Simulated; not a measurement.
Reactions of CH5B, SMILES `BC`.

Calculated with an electronic-structure code (gas phase, PBE0-D4/def2-TZVP geometries, no zero-point term in ΔE). CCSD(T)/CBS adds triple-zeta CCSD(T) − MP2 to the extrapolated MP2 energy (def2 sets, frozen cores). Small cases extrapolate CCSD(T) itself. No spin–orbit coupling; open shells (•) take unrestricted orbitals. Spin–orbit coupling would lower the free atoms: a little for B, C. Bonds to Ge are less sure, by a few kJ/mol each and by 10 to 20 or more in all where they break to atoms, as the def2 sets lack core-valence functions. Scalar relativity is left out up to krypton. One conformer a species, not always the lowest.

```tsv
reaction	MP2/CBS(def2) (kJ/mol)	CCSD(T)/CBS(def2) (kJ/mol)
`BC` + `C1[SiH2]S1` → `BC1[SiH2]S1` + CH₄	-49	-45
`BC` + ethylmethylamine → `BN(C)CC` + CH₄	-163	-160
`BC` → B• + C• + 5 H•	2465	2455
`BC` + `OBF` → `BOBF` + CH₄	-118	-117
`BC` + `[CH3][GeH]([NH2])[F]` → `B[NH][GeH]([CH3])[F]` + CH₄	-144	-143
`BC` + `[SiH3]S` → `BS[SiH3]` + CH₄	-100	-96
`BC` + `C1N[SiH2]1` → `C[SiH]1CN1` + BH₃	3	6
`BC` → `[BH2]`• + `[CH3]`•	472	461
`BC` → BH₃ + `[CH2]` (triplet)	500	486
`BC` + `O[SiH2]N[SiH2]Cl` → `CN([SiH2]O)[SiH2]Cl` + BH₃	100	99
```

Largest T1 diagnostic: 0.014, for `BS[SiH3]`.

Extrapolated directly: `BC` → B• + C• + 5 H•; `BC` → `[BH2]`• + `[CH3]`•; `BC` → BH₃ + `[CH2]` (triplet).

Wall times of runs on species here (3 to 15 atoms): PBE0-D4/def2-TZVP relaxation (20 runs), 0.85 to 75 s each on 2 to 4 threads, plus one NVIDIA H100 GPU for one of the runs; PBE0-D4/def2-TZVP vibrational analysis (18 runs), 1.7 s to 17 min each on 2 to 4 threads. They ran on various AMD EPYC, Arm Neoverse and Intel Xeon processors (where recorded). Some hosts and some GPUs were shared, and the program was a development build.
